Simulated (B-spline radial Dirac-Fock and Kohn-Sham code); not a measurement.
Neutral polonium: differential elastic cross section for electrons at 50 keV

Method: relativistic (Dirac) partial waves in the static field of the Dirac-Fock atom with Furness-McCarthy exchange, without polarisation or absorption potentials. Computed with a radial finite-basis atomic code.

The run's input, task.json:

```json
{"items": [{
  "Z": 84,
  "q": 0,
  "cfg": [[1, 0, 2], [2, 0, 2], [2, 1, 6], [3, 0, 2], [3, 1, 6], [3, 2, 10], [4, 0, 2], [4, 1, 6], [4, 2, 10], [4, 3, 14], [5, 0, 2], [5, 1, 6], [5, 2, 10], [6, 0, 2], [6, 1, 4]],
  "A": 209,
  "rrms": 5.5628,
  "do": "elastic",
  "energies": [[50000, 0]],
  "theta": [0, 1, 2, 3, 5, 7, 10, 15, 20, 25, 30, 40, 50, 60, 70, 80, 90, 100, 110, 120, 130, 140, 150, 160, 170, 180]
}]}
```

Command: `python xray2_run.py task.json out`

```csv
θ (°),dσ/dΩ (a₀²/sr),Sherman function
0,603,0.000
1,245,0.000
2,67.8,0.000
3,25.3,0.000
5,5.97,0.000
7,2.17,0.000
10,0.705,0.000
15,0.198,-0.001
20,0.0768,0.002
25,0.0357,0.009
30,0.0192,0.021
40,0.00737,0.050
50,0.00362,0.060
60,0.00212,0.029
70,0.00140,-0.044
80,0.00102,-0.143
90,0.000796,-0.244
100,0.000657,-0.326
110,0.000568,-0.378
120,0.000510,-0.393
130,0.000471,-0.375
140,0.000446,-0.329
150,0.000430,-0.262
160,0.000419,-0.181
170,0.000414,-0.092
180,0.000412,0.000
```

The total elastic cross section is 1.35 a₀², the first transport cross section 0.0165 a₀² and the second, weighted with (3/2) sin²θ, 0.0334 a₀². The mean deflection is ⟨1 − cos θ⟩ = 0.0122, and 0.25 % of the collisions scatter beyond 90°.

Phase shifts modulo π (rad) for κ = −1 to −5: -1.246, 0.536, -0.205, -0.691, -1.040.
